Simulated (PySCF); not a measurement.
Compound: C₃H₁₀Si₂.
Numbering: `[CH3:1][SiH:2]1[CH2:3][SiH2:4][CH2:5]1` (hydrogens: H6, H7, H8 on C1; H9 on Si2; H10, H11 on C3; H12, H13 on Si4; H14, H15 on C5)

Geometry (PBE0-D3(BJ)/def2-SVP, Å), atoms numbered from 1 in this order:
```
atom  x, y, z in Å
C1     2.069    0.168   -0.608
Si2    0.663   -0.155    0.592
C3    -0.622   -1.405   -0.063
Si4   -1.864    0.034   -0.168
C5    -0.631    1.246    0.631
H6     2.712   -0.719   -0.717
H7     1.673    0.429   -1.603
H8     2.695    1.005   -0.261
H9     1.202   -0.510    1.945
H10   -0.909   -2.186    0.658
H11   -0.368   -1.896   -1.015
H12   -3.121   -0.175    0.618
H13   -2.234    0.401   -1.571
H14   -0.922    1.565    1.644
H15   -0.384    2.145    0.047
```

Computed with PySCF at CAM-B3LYP/def2-SVPD, non-relativistic, on one gas-phase PBE0-D3(BJ)/def2-SVP geometry that isn't relaxed in the solvent. The solvent is an IEF-PCM continuum (cavity from Bondi-type radii × 1.2). Only the electrostatic response of the medium enters.

Gas phase at CAM-B3LYP/def2-SVPD: HOMO -8.78 eV, LUMO 1.17 eV, dipole 0.69 D.

Task: What does the continuum do to the energy, the frontier levels and the dipole at CAM-B3LYP/def2-SVPD in cyclohexane?

Result: 
```json
{"solvent": "cyclohexane", "ε": "2.017", "E(solvent) − E(gas) (kJ/mol)": "-1.81", "polarisation term (kJ/mol)": "-1.87", "distortion of the solute (kJ/mol)": "0.06", "HOMO (eV)": "-8.71", "LUMO (eV)": "1.22", "dipole (D)": "0.77"}
```

Polarisation term: ½ Σ q·V over the induced surface charges. Distortion: the rise of the solute's own energy as its density leaves the gas-phase optimum. The atom shares or the degeneracy of the LUMO differ from the gas phase in cyclohexane, so that column needn't follow one orbital.

Task: Give the dipole vector in the frame of the coordinates (D, pointing from negative to positive charge), gas and cyclohexane.

Result: Gas (0.65, 0.06, -0.22), solvent (0.72, 0.07, -0.25). Its length changes by +12 % and its direction by less than 1°.

Task: How does the static polarisability (CAM-B3LYP/def2-SVPD, frozen core, with the continuum's full static response) change?

Result: 
```tsv
medium	isotropic (au)	principal values (au)	⟨r²⟩ of the electrons (bohr²)
gas	87.2	79.1, 81.0, 101.6	756.6
cyclohexane	98.6	89.6, 91.7, 114.6	756.7
```

The isotropic value in cyclohexane is 1.13 times the gas-phase one; no cavity-field correction is applied. ⟨r²⟩ is taken about the centre of nuclear charge.

Of two timed runs behind this (TDDFT CAM-B3LYP/def2-SVPD; inputs of 15 atoms), the shorter took 44 s of wall time and the longer 47 s, on one thread (processor not recorded).
